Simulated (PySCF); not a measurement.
Several orderings of computed values.

Species are written as SMILES; each is one conformer at its optimised geometry, gas phase, non-relativistic unless stated; the electronic structure was computed with PySCF and density fitting.

The conformers computed, where there is a choice (atom-mapped SMILES and torsion angles):
- `[CH3:1][CH:2]([CH3:3])/[C:4]([Cl:5])=[CH:6]/[C:7](=[O:8])[F:9]`: C1–C2–C4–Cl5 -62°, C4–C6–C7–O8 1°
- `[N:1]#[C:2][c:3]1[cH:4][cH:5][c:6](/[CH:7]=[CH:8]/[Cl:9])[cH:10][cH:11]1`: C5–C6–C7–C8 180°
- `[CH2:1]=[CH:2][c:3]1[cH:4][n:5][nH:6][c:7]1[CH:8]1[CH2:9][CH2:10]1`: C1–C2–C3–C4 -2°, N6–C7–C8–C9 86°
- `[CH2:1]=[CH:2][c:3]1[cH:4][cH:5][n:6][n:7]1[CH:8]1[CH2:9][CH2:10]1`: C1–C2–C3–C4 1°, N6–N7–C8–C9 -26°
- `[CH:1]#[C:2][CH2:3][n:4]1[cH:5][c:6]([CH3:7])[c:8]([CH3:9])[n:10]1`: C2–C3–N4–C5 -54°
- `[NH2:1][c:2]1[cH:3][cH:4][c:5]([F:6])[cH:7][cH:8]1`: H–N1–C2–C3 -21°, H–N1–C2–C3 -162°
- `[CH3:1][C@H:2]1[C@@H:3]([C:4](=[O:5])[Cl:6])[CH2:7][C@@H:8]1[F:9]`: C2–C3–C4–O5 90°
- `[CH3:1][CH2:2][C@@H:3]([F:4])[c:5]1[cH:6][n:7][cH:8][n:9][cH:10]1`: C1–C2–C3–F4 -64°, C2–C3–C5–C6 -102°
- `[CH3:1][CH:2]([CH3:3])[CH2:4][P@:5]([CH3:6])(=[O:7])[O-:8]`: C1–C2–C4–P5 -68°, C2–C4–P5–C6 -161°
- `[CH3:1][O:2][C:3](=[O:4])[CH2:5][C:6]#[C:7][C@H:8]([CH3:9])[F:10]`: C1–O2–C3–O4 -1°, O2–C3–C5–C6 -86°

The conformers of `C#C[SiH2]S[C@@H]1CCS[SiH2]1` and `O=S(=O)(Cl)C1=CCCC1` aren't listed.

Task: Rank by HOMO–LUMO gap, highest first (PBE0/pcSseg-1 at GFN2-xTB geometries).
A. `C#C[SiH2]S[C@@H]1CCS[SiH2]1`
B. `c1c(ccnc1)F`
C. `CC(C)/C(Cl)=C/C(=O)F`
D. `N#Cc1ccc(/C=C/Cl)cc1`

Result: B (6.86 eV), A (6.19 eV), C (6.09 eV), D (4.81 eV).

Task: By how much do the two ends of that ranking differ?

Result: By 2.05 eV, between `Fc1ccncc1` and `N#Cc1ccc(/C=C/Cl)cc1`.

Task: Rank by dipole moment, lowest first (PBE0/pcSseg-1 at GFN2-xTB geometries).
A. `C=Cc1cn[nH]c1C1CC1`
B. `N#C[C@H](F)C#CC`
C. `Nc1ccc(F)cc1`
D. `C=Cc1ccnn1C1CC1`
E. `CC(C)/C(Cl)=C/C(=O)F`
F. `C#CCN1C=C(C)C(C)=N1`
G. `C[C@H]1[C@@H](C(=O)Cl)C[C@@H]1F`

Result: G (1.54 D), F (1.74 D), D (2.01 D), A (3.05 D), C (3.28 D), B (4.27 D), E (4.83 D).

Task: By how much do the two ends of that ranking differ?

Result: By 3.29 D, between `CC(C)/C(Cl)=C/C(=O)F` and `C[C@H]1[C@@H](C(=O)Cl)C[C@@H]1F`.

Task: Rank by HOMO energy, highest first (PBE0/pcSseg-1 at GFN2-xTB geometries).
A. `C#CCn1cc(C)c(C)n1`
B. `CC(C)/C(Cl)=C/C(=O)F`
C. `O=S(=O)(Cl)C1=CCCC1`
D. `N#Cc1ccc(/C=C/Cl)cc1`
E. `CC[C@@H](F)C1=CN=CN=C1`
F. `C#C[SiH2]S[C@@H]1CCS[SiH2]1`

Result: A (-6.64 eV), F (-6.82 eV), D (-7.11 eV), E (-7.43 eV), B (-8.12 eV), C (-8.24 eV).

Task: Give the two extremes of that set in hartree.

Result: `O=S(=O)(Cl)C1=CCCC1`: -0.303 Eh; `C#CCn1cc(C)c(C)n1`: -0.244 Eh.

Task: Rank by smallest rotational constant, lowest first (GFN2-xTB).
A. `CC(C)C[P@](C)(=O)[O-]`
B. `CC[C@@H](F)C1=CN=CN=C1`
C. `C[C@H]1[C@@H](C(=O)Cl)C[C@@H]1F`
D. `CC#C[C@@H](F)C#N`
E. `CC(C)/C(Cl)=C/C(=O)F`
F. `Fc1ccncc1`
G. `COC(=O)CC#C[C@H](C)F`

Result: G (0.473 GHz), E (0.691 GHz), C (0.742 GHz), B (0.869 GHz), A (0.990 GHz), D (1.183 GHz), F (1.820 GHz).

Run times: 14 timed runs behind this (PBE0/pcSseg-1 NMR shielding; inputs of 11 to 20 atoms) needed 15 s to 2.6 min of wall time each (median 41 s), on one thread of various AMD EPYC and Arm Neoverse processors (where recorded). Some hosts were shared, so the times are rough.
